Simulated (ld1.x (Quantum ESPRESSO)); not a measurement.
**Debugging a pseudopotential input (Ca (Z = 20), ld1.x (Quantum ESPRESSO) 7.5)**

Command:

```bash
ld1.x < Ca.in > Ca.out
```

Input:

```
&input
   title='Ca', zed=20., rel=2, dft='PW91', iswitch=3,
   config='[Ar] 3d0 4s0 4p0', rel_dist='average',
   nld=5, rlderiv=3.75, eminld=-5.0, emaxld=5.0, deld=0.02
 /
 &inputp
   pseudotype=3, lpaw=.true., tm=.true., lloc=-1, rcloc=2.25,
   nlcc=.true., new_core_ps=.true., rcore=1.15,
   which_augfun='PSQ', rmatch_augfun_nc=.true.,
   file_pseudopw='Ca.UPF', file_wfcaegen='ae.wfc', file_wfcncgen='nc.wfc', file_beta='beta', file_chi='chi', file_wfcusgen='us.wfc'
 /
6
4S  1  0   0.00   0.00  2.30  2.70  0.0
4S  1  0   0.00  -0.15  2.30  2.70  0.0
3P  2  1   6.00   0.00  1.65  1.70  0.0
4P  3  1   0.00   0.00  1.65  1.70  0.0
5D  3  2   0.00   0.00  3.15  3.45  0.0
3D  3  2   0.00  -0.70  3.15  3.45  0.0
 &test
   configts(1)='3p6 3d0 4s0 4p0'
 /
```

This is an input that runs to its end, with one change: label 3D replaced by a shell that config does not hold. The unchanged file is no sound one. The ghost test of this file was not conclusive.

Question: How does the run end?

Answer: The program refuses the input: "ld1_setup: no all electron for this ps".

```
Program LD1 v.7.5

 %%%%%%%%%%%%%%%%%%%%%%%%%%%%%%%%%%%%%%%%%%%%%%%%%%%%%%%%%%%%%%%%%%%%%%%%%%%%%%
     Error in routine ld1_setup (7):
     no all electron for this ps
 %%%%%%%%%%%%%%%%%%%%%%%%%%%%%%%%%%%%%%%%%%%%%%%%%%%%%%%%%%%%%%%%%%%%%%%%%%%%%%

     stopping ...
```
